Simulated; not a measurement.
Isolated molecules relaxed with PBE0-D4/def2-TZVP; ΔE leaves out vibrations. CBS: MP2 limit from def2 TZ/QZ plus the TZ coupled-cluster correction, frozen cores. This one scheme is used for every species. Functionals use def2-TZVPP. B3LYP here is the variant with VWN-RPA as its local correlation; programs differ in this. For Mg outer-core shells are correlated without core-valence functions, which leaves a few kJ/mol of doubt a bond. Each species was taken in one conformer, which may not be the lowest.

`C[CH](C)[Mg][F]` + NH₃ → `C[CH](C)[Mg][NH2]` + H–F  (ligand exchange at a Mg–F bond)

(1) Is it downhill or uphill in electronic energy at CCSD(T)/CBS, and by how much? (Estimate.)

(2) What do these levels give: r2SCAN-D4, r2SCAN0-D4, revPBE, BLYP, B3LYP, r2SCAN0? (Best estimate.)

Largest T1 diagnostic among the species: 0.010.

Results:

(1) Computed: Uphill: ΔE = +125.7 kJ/mol.

(2) Computed: r2SCAN-D4 133.2, r2SCAN0-D4 131.1, revPBE 134.3, BLYP 139.4, B3LYP 137.1, r2SCAN0 131.9 kJ/mol.

At CCSD(T), def2-SVP lies +19.1 kJ/mol from the extrapolated value and def2-TZVPP −0.9 kJ/mol. In def2-TZVPP, CCSD(T) changes the Hartree–Fock value by −12.5 kJ/mol (the triples alone add −1.6 kJ/mol) and MP2 changes it by −12.1 kJ/mol. Leaving LDA and LC-ωPBE aside and taking each functional with its dispersion term where it has one, the values, not all of them listed here, spread over 9.4 kJ/mol, from PBE-QIDH to B97M-V. LDA lies −8.3 kJ/mol from PBE without D4.

Wall-clock times of runs on species here (2 to 14 atoms): PBE0-D4/def2-TZVPP single point (4 runs), 0.15 to 3 s each; LC-wPBE/def2-TZVPP single point (2 runs), 0.75 to 2.8 s each; B97M-V/def2-TZVPP single point (4 runs), 0.45 to 10 s each; CCSD(T)/def2-TZVPP single point (4 runs), 0.25 s to 4.7 min each. They ran on 2 to 4 threads of various AMD EPYC and Arm Neoverse processors (where recorded). Some hosts were shared with other jobs. The program was a development build.
